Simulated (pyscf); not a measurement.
HC≡C–CH=CH–C≡CH (SMILES C#CC=CC#C) → C₆H₄ (SMILES C1=CC=C=CC=1) (ring closure; Bergman cyclisation to p-benzyne, a singlet diradical; singlet surface, every state run as a spin-restricted closed shell; none broken, C–C formed). Single points on ωB97X-D3(BJ)/def2-SVP structures (PySCF, gas phase). Energies in kJ/mol from the reactant's lowest minimum found, which is the trans isomer; the ring closure itself starts from the cis isomer, which lies slightly higher.

| level | barrier | reaction energy |
|---|---|---|
| ωB97X-D3(BJ)/def2-TZVP | [?] | [?] |
| PBE/def2-TZVP | [?] | +45.6 |
| r²SCAN/def2-TZVP | 98.6 | +54.8 |
| B3LYP-D3(BJ)/def2-TZVP | 133.9 | +101.2 |
| PBE0-D3(BJ)/def2-TZVP | 123.2 | +84.8 |
| M06-2X/def2-TZVP | 160.5 | +142.8 |

### Question
What belongs in the gaps?

### Answer

- ωB97X-D3(BJ)/def2-TZVP, barrier: 165.1
- ωB97X-D3(BJ)/def2-TZVP, reaction energy: +145.7
- PBE/def2-TZVP, barrier: 91.6

The functionals in the table span 73.4 kJ/mol in this barrier, from PBE to ωB97X-D3(BJ)/def2-TZVP. HC≡C–CH=CH–C≡CH lies 66.3 kJ/mol over its isomer cyclic C₆H₄ (SMILES C1=C=CC=CC=1) (electronic energy, ωB97M-D3(BJ)/def2-TZVP). cyclic C₆H₄ (SMILES C1=CC=C=CC=1) lies 214.6 kJ/mol over its isomer cyclic C₆H₄ (SMILES C1=C=CC=CC=1) (electronic energy, ωB97M-D3(BJ)/def2-TZVP). One saddle was located; it need not be the lowest between these sides. The restricted solutions of the saddle and of p-benzyne are unstable towards spin polarisation, so a spin-polarised solution lies lower. The barriers, the reaction energies and p-benzyne's height over its isomer are therefore those of the restricted state, not of the true diradical ground state.
